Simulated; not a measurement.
Task: Excited configurations of the actinium ion Ac3+: one electron is placed in a higher orbital outside [Hg] 6p5. The ground configuration is [Rn]. Method: scalar-relativistic Kohn-Sham, SCAN, spin-polarised, spherical densities, finite nucleus; open shells are filled with parallel spins first (spin-orbit coupling, left out, can overturn this in heavy ions); meta-GGA in the generalised Kohn-Sham scheme; Fermi nuclear charge, rms radius 5.6697 fm; computed with a radial shooting solver on a logarithmic mesh with Libxc functionals. Excitation = E - E(ground); binding = E(ion) - E, where the ion is the core of charge +4; n* = 4/sqrt(2 binding) in atomic units, and the quantum defect is n - n*.

| outer orbital | excitation (eV) | binding (eV) | n* | quantum defect | eigenvalue (eV) | <r> (bohr) |
|---|---|---|---|---|---|---|
| 5f | 20.816 | 26.198 | 2.883 | 2.117 | -20.311 | 1.723 |
| 6d | 20.867 | 26.147 | 2.885 | 3.115 | -22.365 | 2.643 |
| 6f | 34.455 | 12.559 | 4.163 | 1.837 | -10.790 | 5.049 |
| 7p | 27.515 | 19.499 | 3.341 | 3.659 | -17.524 | 4.141 |
| 7f | 38.804 | 8.210 | 5.149 | 1.851 | -7.234 | 8.568 |

Estimate the row for 7d.

Result: excitation (eV) 33.383; binding (eV) 13.631; n* 3.996; quantum defect 3.004; eigenvalue (eV) -12.057; <r> (bohr) 5.487. The Delta-SCF ionisation energy is 47.014 eV (NIST Atomic Spectra Database: 45 eV, semi-empirical). Self-interaction in the functional shifts the binding energies and quantum defects, so they are the method's values and not measured ones. Open shells are spherical and high-spin; term and fine-structure splittings are not resolved. Spin-orbit splitting is averaged out at the scalar-relativistic level.

Cost: 8 timed runs behind this took 0.23 to 0.33 s of wall time each (median 0.3 s), on one thread (processor not recorded).
